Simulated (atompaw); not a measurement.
**Scattering properties, PAW (atompaw) potential for radon (Rn)**

* Element: Rn (Z = 86)
* Generator: atompaw 4.2.0.5
* Type: PAW
* Functional: PBE
* Relativity: non-relativistic
* Frozen core: [Kr] 4d10 4f14 5s2
* Valence charge: 24
* Reference configuration: 5p6 5d10 6s2 6p6
* Partial waves: 6s (bound): rc 1.95 bohr; 6s channel at 0.05 Ry: rc 1.95 bohr; 5p (bound): rc 1.20 bohr; 6p (bound): rc 1.95 bohr; 5d (bound): rc 1.10 bohr; 5d channel at -2.65 Ry: rc 1.10 bohr
* Local potential: vpsmatchnc scheme with l = 3 at 0 Ry, radius 1.40 bohr
* Core correction: smooth core density matched at 1.55 bohr
* Augmentation charge: sinc compensation charge, radius 1.90 bohr; PAW radius 1.95 bohr; waves and projectors: custom rrkj gramschmidtortho

The phase is arctan(r·u′/u) with u = r·R(r), unwrapped; energies in Ry, scanned from -11 to 5 Ry. A pole is an energy at which the radial function vanishes at the test radius. The pseudo phase is shifted by a multiple of π to meet the all-electron one at the reference energy, and phase errors are pseudo minus all-electron; the curves can meet again beyond the range given. Levels narrower than the energy grid can be missing from the lists of poles.

```json
{"channel": "s", "radius (bohr)": "1.96", "reference energy (Ry)": "-1.24", "poles, all-electron": "3.42", "poles, pseudo": "3.32", "unbroken range about the reference energy with phases within 0.05 rad": "below 4.6", "phase error 1 Ry above the reference energy (rad)": "-0.000"}
{"channel": "p", "radius (bohr)": "1.96", "reference energy (Ry)": "-0.58", "poles, all-electron": "-8.72", "poles, pseudo": "-8.72, 3.10", "unbroken range about the reference energy with phases within 0.05 rad": "below 1.0", "phase error 1 Ry above the reference energy (rad)": "-0.031"}
{"channel": "d", "radius (bohr)": "1.96", "reference energy (Ry)": "-3.82", "poles, all-electron": "-3.47", "poles, pseudo": "-3.47", "unbroken range about the reference energy with phases within 0.05 rad": "the whole range", "phase error 1 Ry above the reference energy (rad)": "+0.000"}
```

Note: ghost state, extra bound levels that the all-electron valence spectrum of the same l lacks: s at -600.4 eV. A true bound ghost makes a file unfit for plane-wave use.

Phases in the d channel:

| E (Ry) | all-electron | pseudo |
| --- | --- | --- |
| -11.00 | 1.406 | 1.406 |
| -10.76 | 1.404 | 1.404 |
| -10.52 | 1.402 | 1.402 |
| -10.28 | 1.399 | 1.399 |
| -10.04 | 1.397 | 1.397 |
| -9.80 | 1.394 | 1.394 |
| -9.56 | 1.391 | 1.391 |
| -9.32 | 1.388 | 1.388 |
| -9.08 | 1.385 | 1.385 |
| -8.84 | 1.382 | 1.382 |
| -8.60 | 1.378 | 1.378 |
| -8.36 | 1.374 | 1.374 |
| -8.12 | 1.370 | 1.370 |
| -7.88 | 1.366 | 1.366 |
| -7.64 | 1.361 | 1.361 |
| -7.40 | 1.356 | 1.356 |
| -7.16 | 1.350 | 1.350 |
| -6.92 | 1.343 | 1.343 |
| -6.68 | 1.336 | 1.336 |
| -6.44 | 1.327 | 1.327 |
| -6.20 | 1.317 | 1.317 |
| -5.96 | 1.306 | 1.306 |
| -5.72 | 1.291 | 1.291 |
| -5.48 | 1.273 | 1.273 |
| -5.24 | 1.248 | 1.248 |
| -5.00 | 1.213 | 1.213 |
| -4.76 | 1.155 | 1.155 |
| -4.52 | 1.044 | 1.045 |
| -4.28 | 0.738 | 0.739 |
| -4.04 | -0.464 | -0.463 |
| -3.80 | -1.314 | -1.314 |
| -3.56 | -1.529 | -1.529 |
| -3.32 | -1.619 | -1.619 |
| -3.08 | -1.671 | -1.671 |
| -2.84 | -1.705 | -1.705 |
| -2.60 | -1.732 | -1.732 |
| -2.36 | -1.754 | -1.754 |
| -2.12 | -1.773 | -1.773 |
| -1.88 | -1.791 | -1.791 |
| -1.64 | -1.808 | -1.808 |
| -1.40 | -1.825 | -1.825 |
| -1.16 | -1.843 | -1.843 |
| -0.92 | -1.862 | -1.862 |
| -0.68 | -1.882 | -1.882 |
| -0.44 | -1.904 | -1.904 |
| -0.20 | -1.928 | -1.928 |
| 0.04 | -1.955 | -1.955 |
| 0.28 | -1.987 | -1.987 |
| 0.52 | -2.024 | -2.024 |
| 0.76 | -2.068 | -2.068 |
| 1.00 | -2.121 | -2.121 |
| 1.24 | -2.187 | -2.187 |
| 1.48 | -2.270 | -2.270 |
| 1.72 | -2.377 | -2.376 |
| 1.96 | -2.515 | -2.515 |
| 2.20 | -2.696 | -2.695 |
| 2.44 | -2.923 | -2.922 |
| 2.68 | -3.186 | -3.185 |
| 2.92 | -3.455 | -3.454 |
| 3.16 | -3.696 | -3.695 |
| 3.40 | -3.892 | -3.891 |
| 3.64 | -4.043 | -4.042 |
| 3.88 | -4.159 | -4.158 |
| 4.12 | -4.248 | -4.248 |
| 4.36 | -4.319 | -4.318 |
| 4.60 | -4.375 | -4.375 |
| 4.84 | -4.421 | -4.421 |

Timing: the atompaw run behind this needed 0.84 s on one thread (processor not recorded).
